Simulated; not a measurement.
H3Cl3GaN, triplet, at the geometry of the source list (a higher spin typed on purpose: for a closed-shell molecule this is an excited state); the program with B3LYP/STO-3G.

The input:
Input:
```yaml
crystal:
  periodic: [false, false, false]
  atoms:
    - {symbol: Ga, position_ang: [-0.05630000, 0.79050000, 0.85770000]}
    - {symbol: Cl, position_ang: [1.99400000, 1.23270000, 0.96550000]}
    - {symbol: Cl, position_ang: [-0.88350000, -0.45510000, 2.33240000]}
    - {symbol: Cl, position_ang: [-1.31960000, 2.16210000, -0.10850000]}
    - {symbol: N, position_ang: [0.05360000, -0.75350000, -0.81750000]}
    - {symbol: H, position_ang: [-0.63240000, -0.54040000, -1.53910000]}
    - {symbol: H, position_ang: [-0.13650000, -1.68460000, -0.45200000]}
    - {symbol: H, position_ang: [0.98070000, -0.75170000, -1.23850000]}
basis:
  gaussian:
    orbitals: STO-3G
hamiltonian:
  xc: b3lyp
magnetization: {spin_polarized: true, initial_magnetization: 2}
scf: {lower_state_search: full}
```

Problem. Predict the main parts of the log of this run.

Solution. 
```
Functional definition: B3LYP
588 factors; integrals over basis functions are off by at most 4.2e-5 eV
mean field evaluation 1: about -89416.7558 eV, gradient 2.6e2 eV
mean field evaluation 2: about -89416.7218 eV, gradient 2.6e2 eV
mean field evaluation 4: about -89028.1817 eV, gradient 2.4e2 eV
mean field evaluation 8: about -90037.4703 eV, gradient 7.2e1 eV
mean field evaluation 16: about -90441.3880 eV, gradient 2.5e0 eV
mean field evaluation 32: about -90441.4038 eV, gradient 8.5e-5 eV
mean field evaluation 64: about -90441.4037 eV, gradient 8.3e-3 eV
mean field evaluation 96: about -90131.1993 eV, gradient 1.3e2 eV
mean field evaluation 128: about -90206.1515 eV, gradient 1.7e2 eV
mean field evaluation 160: about -90402.0442 eV, gradient 5.8e1 eV
mean field evaluation 192: about -90440.8167 eV, gradient 5.4e0 eV
mean field -90441.40383351 eV, -3323.6602874962 hartree, gradient 7.2e-7 eV, S^2 2.001251; 14 other end points of the search recorded, 0 dependent functions left out
reference -90441.40404756 eV, -3323.6602953624 hartree; 47, 45 occupied and 6, 8 virtual orbitals, 588 factors
Total energy: -90441.40404756 eV, -3323.6602953624 hartree
```
